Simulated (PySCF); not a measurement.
Series: (BN)n rings. All species are isolated molecules in the gas phase. Each species was relaxed from one start; no search for lower structures was made at this level. Multiplicities of some members were assumed.

The T1 excitation (TDA) from two functionals at the same geometries (CAM-B3LYP-D3(BJ)/def2-SVP), both in PySCF: PBE-D3(BJ)/def2-SVP and CAM-B3LYP-D3(BJ)/def2-SVP. Excitations are Tamm–Dancoff values on a coarser integration grid. The basis has no diffuse functions, so Rydberg states are missing or too high.

```tsv
species	CAM-B3LYP-D3(BJ)/def2-SVP (eV)
cyclo-B6N6	5.18
cyclo-B8N8	5.22
cyclo-B10N10	5.22
cyclo-B12N12	5.21
```

Task: What does PBE-D3(BJ)/def2-SVP give for each?

Result: 
- cyclo-B6N6: 4.19
- cyclo-B8N8: 4.05
- cyclo-B10N10: 3.98
- cyclo-B12N12: 3.95
Over these rows, drawn at random from the members with no instability flagged (it was tested for open shells, ions and some series alone), PBE minus CAM-B3LYP-D3(BJ): mean -1.17 eV, from -1.26 eV to -0.99 eV.
